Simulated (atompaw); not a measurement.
**sulfur (S): PAW (atompaw) pseudisation with PBE, scalar-relativistic reference atom.**

Input for atompaw 4.2.0.5:

```
S 16
GGA-PBE scalarrelativistic loggrid 1500 logderivrange -3 5 201
3 3 0 0 0 0
3 1 4
0 0 0
c
c
v
c
v
2
1.40 1.20 0.95 1.10
y
2.9
n
y
-0.15
n
y
0.15
y
1.9
n
custom rrkj vanderbiltortho sinc
3 1 troulliermartins
1.40
1.40
1.40
1.40
1.40
1.40
PWSCFOUT
UPFDX 0.0125d0 UPFXMIN -7.d0 UPFZMESH 16.d0
END
```

Command:

```bash
atompaw < S.input > S.log
```

The program printed (summary file):

```
Completed calculations for S (AE)

 Exchange-correlation type: GGA, Perdew-Burke-Ernzerhof

 Radial integration grid is logarithmic
 r0 =   4.9965115E-04 h =   7.9944185E-03   n =      1500 rmax =   8.0000000E+01

 Scalar relativistic calculation

 AEatom converged in  28 iterations
   nz     =  16.00
   delta  =       9.029142544029E-17

 All Electron Orbital energies:
  n  l      occupancy      energy
  1  0      2.0000000E+00 -1.7683308E+02
  2  0      2.0000000E+00 -1.5560289E+01
  3  0      2.0000000E+00 -1.2683271E+00
  2  1      6.0000000E+00 -1.1502956E+01
  3  1      4.0000000E+00 -5.1513328E-01

 Total energy
   Total                    :     -798.09183645561257

 ---
 Completed calculations for S (SC)

 Exchange-correlation type: GGA, Perdew-Burke-Ernzerhof

 Radial integration grid is logarithmic
 r0 =   4.9965115E-04 h =   7.9944185E-03   n =      1500 rmax =   8.0000000E+01

 Scalar relativistic calculation

 SCatom converged in   2 iterations
   nz     =  16.00
   delta  =       7.470241254271E-17

 Valence Electron Orbital energies:
  n  l      occupancy      energy
   3  0      2.0000000E+00 -1.2683271E+00
   3  1      4.0000000E+00 -5.1513328E-01

 Total energy
   Total                    :     -798.09183645725636
   Valence                  :      -65.99045122913230

 PAW parameters:
       lmax =            2
         rc =    1.4000393147673784
        irc =          994
   rc_shape =    1.2026744961957976
    rc_vloc =   0.95370706442274178
    rc_core =    1.1013878112834656
   Vloc: Norm-conserving Troullier-Martins with l= 3;e=   1.0000E+00
   Projector type: RRKJ pseudization + Vanderbilt ortho.
   Sinc^2 compensation charge shape zeroed at   1.2027E+00

 Number of basis functions     6
 No.   n  nodes  l      Energy         Cp coeff         Occ
  1    3    2    0   -0.1268327E+01  0.2371041E+02  0.2000000E+01
  2  999    3    0    0.2900000E+01  0.2040511E+01  0.0000000E+00
  3    3    1    1   -0.5151333E+00  0.5161954E+04  0.4000000E+01
  4  999    2    1   -0.1500000E+00  0.2299466E+04  0.0000000E+00
  5  999    0    2    0.1500000E+00  0.6864057E+03  0.0000000E+00
  6  999    1    2    0.1900000E+01  0.2612607E+03  0.0000000E+00

 Eigenvalues of overlap operator (in the basis of projectors):
    1        1.93544611E-01
    2        1.29896857E+00
    3        2.54082399E+00
    4        8.33034692E+01
    5        3.85024758E+04
    6        6.37269693E+06

 Orbital leakage outside PAW augmentation regions
   orb  is_core?  %out_of_sphere
   1 0    T           0.00
   2 0    T           0.12
   3 0    F          64.33
   2 1    T           0.19
   3 1    F          76.76

 Summary of PAW energies
   Total valence energy     :    -65.99046662984593
   Smooth energy            :     28.93322843878079
   One center               :    -94.92369506862671
   Smooth kinetic           :      7.33992218216627
   Vloc energy              :     -1.14721544147962
   Smooth exch-corr         :     -6.04439321208822
   One-center xc            :    -44.88662595001308
```

The run took about 0.89 s on one core of a shared server CPU.
